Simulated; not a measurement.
Ra4+, configuration [Xe] 4f14 5d10 6s1 6p4 7s1 (not the ground configuration). Method: Dirac Kohn-Sham, BLYP, spin-unpolarised, spherical densities, point nucleus; open shells fill j = l - 1/2 first; computed with a radial shooting solver on a logarithmic mesh with Libxc functionals.

Unscreened Slater integrals over Kohn-Sham orbitals (cm^-1). Large and small components are both included. Empty in this configuration: 6d3/2.

\begin{tabular}{lr}
integral & value \\ \hline
F0(7s1/2,7s1/2) & 60308 \\
F0(7s1/2,6p3/2) & 70853 \\
G1(7s1/2,6p3/2) & 9433.9 \\
F0(7s1/2,6p1/2) & 72160 \\
G1(7s1/2,6p1/2) & 6830.8 \\
F0(7s1/2,6s1/2) & 73383 \\
G0(7s1/2,6s1/2) & 4298.4 \\
F0(7s1/2,6d3/2) & 66606 \\
G2(7s1/2,6d3/2) & 21540 \\
F0(6p3/2,6p3/2) & 100760 \\
F2(6p3/2,6p3/2) & 55588 \\
F0(6p3/2,6p1/2) & 105390 \\
G2(6p3/2,6p1/2) & 55687 \\
F0(6p3/2,6s1/2) & 109600 \\
G1(6p3/2,6s1/2) & 66801 \\
F0(6p3/2,6d3/2) & 86806 \\
F2(6p3/2,6d3/2) & 44538 \\
G1(6p3/2,6d3/2) & 51178 \\
G3(6p3/2,6d3/2) & 32578 \\
F0(6p1/2,6p1/2) & 111110 \\
F0(6p1/2,6s1/2) & 116420 \\
G1(6p1/2,6s1/2) & 80053 \\
F0(6p1/2,6d3/2) & 89264 \\
G1(6p1/2,6d3/2) & 42654 \\
F0(6s1/2,6s1/2) & 122900 \\
F0(6s1/2,6d3/2) & 91430 \\
G2(6s1/2,6d3/2) & 26302 \\
F0(6d3/2,6d3/2) & 78281 \\
F2(6d3/2,6d3/2) & 42804 \\
\end{tabular}

The calculation behind this needed 0.23 s (wall time) on one thread (processor not recorded).
